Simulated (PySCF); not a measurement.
Compound: C₅H₉O₂ (doublet state).
Structure used (GFN2-xTB), in Å, numbered top down from 1:
```
atom  x, y, z in Å
C1     2.719    0.149    0.512
O2     1.385    0.495    0.195
C3     0.458   -0.468    0.469
O4     0.769   -1.549    0.946
C5    -0.878   -0.068    0.140
C6    -1.982   -1.023    0.381
C7    -1.160    1.259   -0.452
H8     2.990   -0.800    0.044
H9     3.344    0.955    0.134
H10    2.840    0.048    1.593
H11   -1.586   -1.964    0.752
H12   -2.545   -1.199   -0.538
H13   -2.687   -0.619    1.111
H14   -2.190    1.556   -0.264
H15   -1.012    1.228   -1.535
H16   -0.474    2.008   -0.062
```

The hyperfine couplings belong to this conformer and change with its torsions.

The species is `COC(=O)[C](C)C` [radical].

Computed with UKS B3LYP, pcH-1 on C H O, non-relativistic, mean-field spin-orbit, GIAO (PySCF). Geometry: GFN2-xTB, one conformer, isolated molecule. Couplings are sensitive to structure, and on GFN2-xTB geometries they can be far from those on DFT ones. Stability of the SCF solution: not tested.

Task: What is the g tensor, term by term?

Result: 
```json
{"Δg (ppm)": "relativistic mass correction", "1": "-179", "2": "-179", "3": "-179"}
{"Δg (ppm)": "gauge correction", "1": "-7", "2": "35", "3": "32"}
{"Δg (ppm)": "orbital Zeeman/spin–orbit", "1": "-11", "2": "1589", "3": "2896"}
{"Δg (ppm)": "total", "1": "-197", "2": "1445", "3": "2750"}
```

So g = 2.00212, 2.00376, 2.00507 and g_iso = 2.00365; the tensor is rhombic: the two nearest values differ by 44 % of g3 − g1. Axes: g2 points within 2° of the C5–C6 bond.

Task: What are the electron Larmor frequencies g μB B/h along the three axes at 340 mT?

Result: 9.5275, 9.5354, 9.5416 GHz for g1, g2 and g3, a range of 14.0 MHz.

Task: Average each term over the three axes. Which is largest in size?

Result: The orbital-Zeeman/spin–orbit term 1491, the mass correction -179 and the gauge correction 20 ppm, for a total of 1332 ppm. The orbital-Zeeman/spin–orbit term is the largest in size. The mass correction is the same along every axis, so the anisotropy comes from the other two: their spans along these axes are 42 (gauge) and 2907 ppm (orbital Zeeman/spin–orbit).

Task: At 9.473 GHz, how far is the centre of the isotropic spectrum from where a free electron (g = 2.002319) resonates?

Result: B = hν/(g μB) with μB/h = 13.99624 MHz/mT gives 338.02 mT for the free electron and 337.80 mT at g_iso, 0.22 mT lower.

Task: In a frozen sample, at which fields do the three g values resonate at 9.5, 34, 94 and 263 GHz (hyperfine left aside), and which band first spreads them over more than twice a line width of 1.0 mT?

Result: 
```json
{"band": "X", "GHz": "9.5", "B(g3) mT": "338.52", "B(g2) mT": "338.74", "B(g1) mT": "339.02", "spread mT": "0.50"}
{"band": "Q", "GHz": "34.0", "B(g3) mT": "1211.54", "B(g2) mT": "1212.33", "B(g1) mT": "1213.32", "spread mT": "1.78"}
{"band": "W", "GHz": "94.0", "B(g3) mT": "3349.55", "B(g2) mT": "3351.73", "B(g1) mT": "3354.48", "spread mT": "4.93"}
{"band": "J", "GHz": "263.0", "B(g3) mT": "9371.63", "B(g2) mT": "9377.73", "B(g1) mT": "9385.42", "spread mT": "13.79"}
```

The spread grows in proportion to the frequency. W band is the first where it exceeds 2.0 mT.

Largest spin populations (Mulliken): C5 (+0.81), O4 (+0.19), C6 (-0.07) and C7 (-0.06). The positive populations add up to 1.18 and the negative ones to -0.18, together 2S = 1. The angles at C5 add up to 360.0°, so it is planar.

The HOMO–LUMO gaps are 7.08 eV among the α and 4.64 eV among the β orbitals.

The run took 59 s of wall time (with the writing of density and orbital grids) on one thread, Arm Neoverse V1 (aarch64), on a shared host, and the process peaked at 0.97 GiB of memory.
